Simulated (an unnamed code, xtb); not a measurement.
C5H6N2O2: 7 structures ranked

7 gas-phase structures of C5H6N2O2, from a drawn sample of its isomers (lower ones may exist). Each was relaxed with GFN2-xTB; where two conformers were screened, the lower at r2SCAN-D4/def2-SVP//GFN2-xTB is listed:

A. `Cn1ccnc1OC=O`, a singlet
B. `Cn1cnc(C(=O)O)c1`, a singlet
C. `Cc1ncc(OC=O)[nH]1`, a singlet
D. `CC(=O)Oc1cnc[nH]1`, a singlet
E. `CC(=O)c1nnc(C)o1`, a singlet
F. `COc1cnc(C=O)[nH]1`, a singlet
G. `Cc1cnc(OC=O)[nH]1`, a singlet

Task: Make a reasoned guess at their ranking by r2SCAN-D4/def2-SVP//GFN2-xTB single-point energy.

Result: Calculated order at r2SCAN-D4/def2-SVP//GFN2-xTB: B (0.0), D (7.6), G (7.9), C (10.2), A (18.1), F (23.5), E (29.9) kcal/mol. Less than 1 kcal/mol parts D and G, so the order within that pair means little.

Energies above the lowest of each column, in kcal/mol; the last columns are at r2SCAN-D4/def2-SVP geometries and were run for some of them only (a dash: not run or not comparable):

```json
{"structure": "B", "GFN2-xTB": "0.0", "HF/STO-3G": "4.9", "r2SCAN-D4/def2-SVP//GFN2-xTB": "0.0", "r2SCAN-D4/def2-SVP": "0.0", "CCSD(T)/def2-SVP + ΔMP2/def2-TZVPP": "0.0"}
{"structure": "D", "GFN2-xTB": "1.1", "HF/STO-3G": "2.9", "r2SCAN-D4/def2-SVP//GFN2-xTB": "7.6", "r2SCAN-D4/def2-SVP": "8.4", "CCSD(T)/def2-SVP + ΔMP2/def2-TZVPP": "10.3"}
{"structure": "G", "GFN2-xTB": "2.7", "HF/STO-3G": "4.8", "r2SCAN-D4/def2-SVP//GFN2-xTB": "7.9", "r2SCAN-D4/def2-SVP": "8.4", "CCSD(T)/def2-SVP + ΔMP2/def2-TZVPP": "10.3"}
{"structure": "C", "GFN2-xTB": "3.3", "HF/STO-3G": "5.7", "r2SCAN-D4/def2-SVP//GFN2-xTB": "10.2", "r2SCAN-D4/def2-SVP": "10.8", "CCSD(T)/def2-SVP + ΔMP2/def2-TZVPP": "12.7"}
{"structure": "A", "GFN2-xTB": "5.7", "HF/STO-3G": "10.3", "r2SCAN-D4/def2-SVP//GFN2-xTB": "18.1", "r2SCAN-D4/def2-SVP": "–", "CCSD(T)/def2-SVP + ΔMP2/def2-TZVPP": "–"}
{"structure": "F", "GFN2-xTB": "20.8", "HF/STO-3G": "15.7", "r2SCAN-D4/def2-SVP//GFN2-xTB": "23.5", "r2SCAN-D4/def2-SVP": "–", "CCSD(T)/def2-SVP + ΔMP2/def2-TZVPP": "–"}
{"structure": "E", "GFN2-xTB": "24.2", "HF/STO-3G": "0.0", "r2SCAN-D4/def2-SVP//GFN2-xTB": "29.9", "r2SCAN-D4/def2-SVP": "–", "CCSD(T)/def2-SVP + ΔMP2/def2-TZVPP": "–"}
```

CCSD(T)/def2-SVP + ΔMP2/def2-TZVPP puts B lowest of those it was run on; HF/STO-3G picks E. Some further structures that were screened fall inside this span and aren't listed. Flexible structures stand in one conformer each, not always the lowest. D keeps a small imaginary mode. Frequencies (GFN2-xTB) were run for B, C, D, G alone. ΔMP2 is the change of the MP2 energy from the smaller to the larger basis.

Over these structures GFN2-xTB departs from r2SCAN-D4/def2-SVP//GFN2-xTB by 2.6 kcal/mol on average once a common shift is removed. The r2SCAN-D4/def2-SVP//GFN2-xTB energy: about 2.3 s on a shared host (unnamed code, xtb 6.7.1).

Hardware for the timed runs behind this: 4 threads of Arm Neoverse V1. The machines were shared, and the unnamed code was a development build.
